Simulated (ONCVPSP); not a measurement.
# molybdenum: ONCV pseudisation with LDA (Perdew-Wang 92), scalar-relativistic reference atom.

ONCVPSP 4.0.1 was run on this input:

```
# ATOM AND REFERENCE CONFIGURATION
# atsym  z   nc   nv     iexc    psfile
  Mo 42.00    6    3  -001012      upf
#
#   n    l    f
    1    0    2.00
    2    0    2.00
    2    1    6.00
    3    0    2.00
    3    1    6.00
    3    2   10.00
    4    0    2.00
    4    1    6.00
    4    2    6.00
#
# PSEUDOPOTENTIAL AND OPTIMIZATION
# lmax
    2
#
#   l,   rc,      ep,       ncon, nbas, qcut
    0    1.35    0.00    3    6    6.80
    1    1.85    0.00    4    7    6.10
    2    1.75    0.00    4    7    5.50
#
# LOCAL POTENTIAL
# lloc, lpopt,  rc(5),   dvloc0
    4    5    1.10    0.00
#
# VANDERBILT-KLEINMAN-BYLANDER PROJECTORs
# l, nproj, debl
    0    2    3.50
    1    2    1.70
    2    2    0.50
#
# MODEL CORE CHARGE
# icmod, fcfact, rcfact
    0    0.00    0.00
#
# LOG DERIVATIVE ANALYSIS
# epsh1, epsh2, depsh
   -4.00    5.00    0.02
#
# OUTPUT GRID
# rlmax, drl
    6.00    0.01
#
# TEST CONFIGURATIONS
# ncnf
    4
# nvcnf
#   n    l    f
    4
    4    0    2.00
    4    1    6.00
    4    2    5.00
    5    0    1.00
#
    3
    4    0    2.00
    4    1    6.00
    4    2    5.00
#
    3
    4    0    2.00
    4    1    6.00
    4    2    4.00
#
    4
    4    0    2.00
    4    1    6.00
    4    2    5.00
    5    0    0.50
#
```

Command:

```bash
oncvpsp.x < Mo.dat > Mo.out
```

The program printed (shortened: citation, most of the input echo, consistency checks and plot data are left out):

```
ONCVPSP  (Optimized Norm-Conservinng Vanderbilt PSeudopotential)
scalar-relativistic version 4.0.1

#   n    l    f        energy (Ha)
    1    0    2.00    -7.2738304E+02
    2    0    2.00    -1.0268581E+02
    2    1    6.00    -9.1860494E+01
    3    0    2.00    -1.7390248E+01
    3    1    6.00    -1.3842871E+01
    3    2   10.00    -8.0513090E+00
    4    0    2.00    -2.2904305E+00
    4    1    6.00    -1.3445204E+00
    4    2    6.00    -9.2370096E-02

Reference configufation results
  iterations    29
  all-electron total energy (Ha)   -4.04438924D+03

Begin loop to  construct optimized pseudo wave functions
and semi-local pseudopoentials for all angular momenta

   Wellstate for l =  0  n =  6
     eigenvalue =   1.2096
     asymptotic potential =   1.7096
     half-point radius =  3.8121

Calculating optimized projector #   1

 for l=   0

    Fraction of norm inside rc  0.763212
    Optimizing pswf for qcut=   6.81 a_B^-1,  ecut=  23.19 Ha
    Residual kinetic energy error=  3.34D-04 Ha

    Energy error per electron        Cutoff
         Ha          eV             Ha
         0.01000     0.27211       16.47
         0.00100     0.02721       20.91
         0.00010     0.00272       48.22
         0.00001     0.00027      101.60

Calculating optimized projector #   2

 for l=   0

    Fraction of norm inside rc  0.046962
    Optimizing pswf for qcut=   6.81 a_B^-1,  ecut=  23.19 Ha
    Residual kinetic energy error=  2.52D-04 Ha

    Energy error per electron        Cutoff
         Ha          eV             Ha
         0.01000     0.27211       14.97
         0.00100     0.02721       20.36
         0.00010     0.00272       29.88
         0.00001     0.00027       61.11

   Wellstate for l =  1  n =  5
     eigenvalue =   0.3555
     asymptotic potential =   0.8555
     half-point radius =  3.4251

Calculating optimized projector #   1

 for l=   1

    Fraction of norm inside rc  0.901134
    Optimizing pswf for qcut=   6.11 a_B^-1,  ecut=  18.66 Ha
    Residual kinetic energy error=  9.77D-07 Ha

    Energy error per electron        Cutoff
         Ha          eV             Ha
         0.01000     0.27211        9.65
         0.00100     0.02721       12.45
         0.00010     0.00272       14.69
         0.00001     0.00027       16.52

Calculating optimized projector #   2

 for l=   1

    Fraction of norm inside rc  0.107394
    Optimizing pswf for qcut=   6.11 a_B^-1,  ecut=  18.66 Ha
    Residual kinetic energy error=  1.69D-05 Ha

    Energy error per electron        Cutoff
         Ha          eV             Ha
         0.01000     0.27211        8.47
         0.00100     0.02721       11.18
         0.00010     0.00272       13.59
         0.00001     0.00027       25.22

   Wellstate for l =  2  n =  5
     eigenvalue =   0.4076
     asymptotic potential =   0.9076
     half-point radius =  5.8793

Calculating optimized projector #   1

 for l=   2

    Fraction of norm inside rc  0.441945
    Optimizing pswf for qcut=   5.50 a_B^-1,  ecut=  15.15 Ha
    Residual kinetic energy error=  2.60D-03 Ha

    Energy error per electron        Cutoff
         Ha          eV             Ha
         0.01000     0.27211       12.66
         0.00100     0.02721       21.83
         0.00010     0.00272       51.30
         0.00001     0.00027       59.95

Calculating optimized projector #   2

 for l=   2

    Fraction of norm inside rc  0.134256
    Optimizing pswf for qcut=   5.50 a_B^-1,  ecut=  15.15 Ha
    Residual kinetic energy error=  1.35D-03 Ha

    Energy error per electron        Cutoff
         Ha          eV             Ha
         0.01000     0.27211       11.48
         0.00100     0.02721       15.69
         0.00010     0.00272       28.02
         0.00001     0.00027       69.12

Construct Vanderbilt / Kleinmman-Bylander projectors

B matrix Hermiticity error, ll=   0
   1   2   -4.0618E-04

  Orthonormal projector coefficients  1.4702E+01  2.1484E+00

B matrix Hermiticity error, ll=   1
   1   2    1.9096E-04

  Orthonormal projector coefficients  7.0531E+00  9.0632E-01

B matrix Hermiticity error, ll=   2
   1   2    3.2359E-05

  Orthonormal projector coefficients -2.9207E+01  3.8762E+00

Pseudoatom total energy  -68.062752

Diagnostic tests using Vanderbilt-Kleinman-Bylander pseudopotentials
  1 or more projectors used as specified by nproj input data

   l    rcore       rmatch      e in        delta e   norm test  slope test

   0   1.3532910   1.3943799  -2.2904305   0.0000418   1.0001464   1.0001920
   0   1.3532910   1.3943799   1.2095695  -0.0000016   1.0004836   1.0004836

   1   1.8581646   1.9145825  -1.3445204  -0.0000009   1.0001138   1.0001184
   1   1.8581646   1.9145825   0.3554796   0.0000123   1.0002279   1.0002279

   2   1.7502672   1.8034092  -0.0923701  -0.0000073   1.0000438   0.9999704
   2   1.7502672   1.8034092   0.4076299  -0.0000270   1.0001756   1.0001756

 Testing for bound ghosts
   n   l    E NL Schr. Eq   E Basis Diag.   E Cutoff

   1   0       -2.290389       -2.290359     69.31

   2   1       -1.344521       -1.344515     64.80

   3   2       -0.092377       -0.080243     84.03

 Testing for highly-localized positive-energy ghosts
       l    <radius>/rc     E Basis Diag.   E Cutoff

       0        0.605417        6.777604     69.31  WARNING - GHOST(+)

       2        0.829993        8.405027     84.03  WARNING - GHOST(+)

Test configuration 0

   n   l     f        eae           eps        diff
   1   0  2.0000 -727.38304139
   2   0  2.0000 -102.68581454
   2   1  6.0000  -91.86049390
   3   0  2.0000  -17.39024797
   3   1  6.0000  -13.84287062
   3   2 10.0000   -8.05130896
   4   0  2.0000   -2.29043051   -2.29038870    4.18D-05
   4   1  6.0000   -1.34452040   -1.34452131   -9.05D-07
   4   2  6.0000   -0.09237010   -0.09237739   -7.29D-06

    Total energies and differences
      AE_ref= -4.04438924D+03  AE_tst= -4.04438924D+03  dif=  0.00D+00
      PS_ref= -6.80627518D+01  PS_tst= -6.80627518D+01  dif= -1.71D-13
      PSP excitation error=  1.71D-13

Test configuration 1

   n   l     f        eae           eps        diff
   1   0  2.0000 -727.45945105
   2   0  2.0000 -102.76783304
   2   1  6.0000  -91.94205732
   3   0  2.0000  -17.47134622
   3   1  6.0000  -13.92398728
   3   2 10.0000   -8.13283902
   4   0  2.0000   -2.36756320   -2.36687810    6.85D-04
   4   1  6.0000   -1.41815083   -1.41777747    3.73D-04
   4   2  5.0000   -0.14452442   -0.14453978   -1.54D-05
   5   0  1.0000   -0.15883059   -0.15884802   -1.74D-05

    Total energies and differences
      AE_ref= -4.04438924D+03  AE_tst= -4.04441928D+03  dif= -3.00D-02
      PS_ref= -6.80627518D+01  PS_tst= -6.80928575D+01  dif= -3.01D-02
      PSP excitation error=  6.16D-05

Test configuration 2

   n   l     f        eae           eps        diff
   1   0  2.0000 -727.71109662
   2   0  2.0000 -103.01559804
   2   1  6.0000  -92.19009425
   3   0  2.0000  -17.72022249
   3   1  6.0000  -14.17284827
   3   2 10.0000   -8.38138147
   4   0  2.0000   -2.61900844   -2.61875152    2.57D-04
   4   1  6.0000   -1.67066801   -1.67052745    1.41D-04
   4   2  5.0000   -0.39170803   -0.39173251   -2.45D-05

    Total energies and differences
      AE_ref= -4.04438924D+03  AE_tst= -4.04415550D+03  dif=  2.34D-01
      PS_ref= -6.80627518D+01  PS_tst= -6.78290093D+01  dif=  2.34D-01
      PSP excitation error= -2.95D-06

Test configuration 3

   n   l     f        eae           eps        diff
   1   0  2.0000 -728.14659595
   2   0  2.0000 -103.45544165
   2   1  6.0000  -92.62956631
   3   0  2.0000  -18.15775274
   3   1  6.0000  -14.61036340
   3   2 10.0000   -8.81934095
   4   0  2.0000   -3.04557726   -3.04462225    9.55D-04
   4   1  6.0000   -2.09099591   -2.09049658    4.99D-04
   4   2  4.0000   -0.77384538   -0.77371923    1.26D-04

    Total energies and differences
      AE_ref= -4.04438924D+03  AE_tst= -4.04357849D+03  dif=  8.11D-01
      PS_ref= -6.80627518D+01  PS_tst= -6.72520229D+01  dif=  8.11D-01
      PSP excitation error=  1.86D-05

Test configuration 4

   n   l     f        eae           eps        diff
   1   0  2.0000 -727.57931186
   2   0  2.0000 -102.88592619
   2   1  6.0000  -92.06027507
   3   0  2.0000  -17.58998209
   3   1  6.0000  -14.04261691
   3   2 10.0000   -8.25132065
   4   0  2.0000   -2.48755591   -2.48706665    4.89D-04
   4   1  6.0000   -1.53872762   -1.53845810    2.70D-04
   4   2  5.0000   -0.26313870   -0.26315680   -1.81D-05
   5   0  0.5000   -0.26285204   -0.26286590   -1.39D-05

    Total energies and differences
      AE_ref= -4.04438924D+03  AE_tst= -4.04431419D+03  dif=  7.50D-02
      PS_ref= -6.80627518D+01  PS_tst= -6.79877368D+01  dif=  7.50D-02
      PSP excitation error=  3.18D-05
```

The run took about 4.1 s on one core of a shared server CPU.
